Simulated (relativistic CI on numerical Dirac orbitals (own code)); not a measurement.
At LXXVIII: sensitivity of the levels to the model

Base calculation: Dirac-Coulomb-Breit CI, KLI orbitals optimised for each configuration, model QED, unscaled Slater integrals.

Configurations in the expansion (outside the closed core 1s2): 2s²2p⁴, 2s2p⁵, 2p⁶, 2s²2p³3s, 2p⁵3s, 2s²2p³3p, 2p⁵3p, 2s²2p³3d, 2p⁵3d, 2s2p⁴3s, 2s2p⁴3p, 2s2p⁴3d, 2s²2p³4s, 2s²2p³4p, 2s²2p³4d, 2s²2p³4f. Levels of other configurations are missing.

The lowest level and the first level of each name with at least 55 % of one term (blank where a level has no safe partner in the second run):

| Level | Base (eV) | Shift (eV) |
| --- | --- | --- |
| 2s²2p⁴ ³P2 | 0.0 | 0.0 |
| 2s²2p⁴ ¹S0 | 75.6 | 0.0 |
| 2s²2p⁴ ³P1 | 2686.4 | 0.0 |
| 2s²2p⁴ ¹D2 | 2704.7 | 0.0 |
| 2s2p⁵ ³P°2 | 3197.7 | 0.0 |
| 2s2p⁵ ¹P°1 | 3301.8 | 0.0 |
| 2s²2p⁴ ³P0 | 5429.4 | 0.0 |
| 2s2p⁵ ³P°0 | 5900.7 | 0.0 |
| 2s2p⁵ ³P°1 | 5942.6 | 0.0 |
| 2p⁶ ¹S0 | 6545.4 | 0.0 |
| 2s²2p³3p ³P0 | 12400.6 | +1.3 |
| 2s²2p³3d ³P°0 | 12494.2 | +1.1 |
| 2s²2p³3s ³S°1 | 14091.0 | +1.3 |
| 2s²2p³3s ³D°3 | 14100.3 | +1.3 |

At this charge energies of transitions that change n are usually good to better than 1 %, and those within a shell (Δn = 0) to a few per cent.

Problem. One thing was changed in a second run, which moved the levels as shown. Which?
A. P86 correlation estimate
B. QED terms removed
C. one mean potential for all configurations
D. configuration mixing switched off
E. Breit term removed

Solution. A. P86 correlation estimate. A correlation estimate moves all levels of a configuration together before mixing; mixed levels move by a weighted share.

LS names give the leading component of a level, which can be under half, so a name can repeat, a term be missing and a line seem to break the LS rules.

Time and hardware: of two timed runs behind this, the shorter took 0.97 s of wall time and the longer 0.98 s, on one thread (processor not recorded).
